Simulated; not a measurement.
Trial structure: [H5Si2]+ (intended: bonds 5 H–Si, 1 Si–Si), torsions set: H3-Si1-Si2-H5 = 120 deg.

```xyz
7

Si     1.2557    -0.1487     0.0069
Si    -1.1152     0.1158    -0.0095
H      2.2516     0.9345    -0.0200
H      2.0796    -1.3669     0.0410
H     -1.5715    -0.5785    -1.2167
H     -1.5578    -0.5199     1.2376
H     -1.3425     1.5635    -0.0393
```
Charge +1, spin multiplicity 1.

Problem. Describe the outcome of relaxing it with PBE/def2-TZVP, restricted as run.

Solution. After 7 energy evaluations the energy has fallen by 1.88 kcal/mol and the intended bonds are there. The end point (Cs): first-order saddle, 76i cm⁻¹. The set torsions now read 122°. The lowest imaginary mode moves mainly H3, H4, H6, H5. The symmetry of the start probably held the run here.
Pushed off the saddle, the structure relaxes by a further 0.07 kcal/mol and now the bonds are those of the previous point (now against before: another conformation, H–Si–Si–H torsions 30/87/156° against 0/58/122/180°). The end point (Cs): minimum. The set torsions now read 87°.

Final geometry:
```xyz
7

Si     1.2477    -0.1192     0.0194
Si    -1.0954     0.1355     0.0269
H      2.1951     0.9126    -0.4938
H      1.9484    -1.3755     0.4149
H     -1.3261    -0.3932    -1.3578
H     -1.6106    -0.7554     1.0987
H     -1.3590     1.5917     0.1609
```

Bonds are judged by distance (1.2 times the sum of covalent radii, 1.32 for bridging hydrogen, 1.5 where pieces are held stiffly; atoms across a flat four-ring of two O, N, S or halogen bridges, and doubly bridged s-block atoms, are not joined).
